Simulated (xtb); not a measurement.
CH5InS2, SMILES [CH3][In]([SH])[SH]. All values are semi-empirical tight-binding results from xtb (GFN2-xTB unless named), good for trends rather than for accurate numbers. Geometry optimised at GFN2-xTB. The structure was generated by enumeration; whether it is a known compound was not checked. Other conformers were not sampled.

For metal compounds this method's bond lengths and energies can be far off.

| Property | Result |
|---|---|
| orbital gap | 2.58 eV |
| zero-point energy | 31.3 kcal/mol |
| G − E(el) at 298.15 K (modified RRHO) | 8.9 kcal/mol |
